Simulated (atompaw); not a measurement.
**Plane-wave convergence, PAW (atompaw) potential for Pa (Z = 91)**

| Property | Result |
| --- | --- |
| Element | protactinium (Pa) |
| Generator | atompaw 4.2.0.5 |
| Type | PAW |
| Functional | LDA (PW92) |
| Relativity | scalar-relativistic |
| Frozen core | [Xe] 4f14 5d10 |
| Valence charge | 13 |
| Reference configuration | 5f2 6s2 6p6 6d1 7s1 7p1 |
| Partial waves | 6s (bound): rc 2.30 bohr; 7s (bound): rc 3.00 bohr; 6p (bound): rc 2.90 bohr; 7p (bound): rc 3.00 bohr; 6d (bound): rc 3.00 bohr; 6d channel at 2.45 Ry: rc 3.00 bohr; 5f (bound): rc 3.00 bohr; 5f channel at 1.1 Ry: rc 3.00 bohr |
| Local potential | bessel scheme, radius 1.95 bohr |
| Core correction | smooth core density matched at 2.90 bohr |
| Augmentation charge | besselshape compensation charge, radius 2.60 bohr; PAW radius 3.00 bohr; waves and projectors: custom polynom vanderbiltortho |

The pseudo-atom Hamiltonian at the reference potential is diagonalised in spherical Bessel functions j_l(qr) that vanish at 20 bohr, with q² up to the cutoff. All-electron valence levels (Ry): 6s -3.4740, 7s -0.3796, 6p -1.7541, 7p -0.1378, 6d -0.2610, 5f -0.2805.

Question: How do the lowest levels (Ry) of each channel move with the cutoff, and are there ghosts?

Answer:

```
cutoff (Ry)     s #1     s #2     s #3     p #1     p #2    p #3     d #1    d #2     f #1    f #2  Σ f·Δε (mRy)
          8  -3.4717  -0.3794  -0.0330  -1.7519  -0.1376  0.0245  -0.2600  0.0191  -0.1358  0.0707         308.5
         10  -3.4735  -0.3795  -0.0330  -1.7533  -0.1377  0.0245  -0.2607  0.0191  -0.2584  0.0703          50.8
         15  -3.4737  -0.3796  -0.0330  -1.7539  -0.1378  0.0245  -0.2609  0.0191  -0.2793  0.0703           4.0
         18  -3.4739  -0.3796  -0.0330  -1.7541  -0.1378  0.0245  -0.2610  0.0191  -0.2797  0.0703           2.0
         25  -3.4740  -0.3796  -0.0330  -1.7541  -0.1378  0.0245  -0.2610  0.0191  -0.2804  0.0703           0.3
         30  -3.4740  -0.3796  -0.0330  -1.7541  -0.1378  0.0245  -0.2610  0.0190  -0.2805  0.0703           0.2
        400  -3.4740  -0.3796  -0.0330  -1.7541  -0.1378  0.0245  -0.2610  0.0190  -0.2805  0.0703           0.0
```

Result: no extra level below or beside the all-electron valence levels (s, p, d, f tested); 10 mRy is reached at 15 Ry and 1 mRy at 21 Ry.

Timing: the atompaw run behind this took 16 s on one thread (processor not recorded).
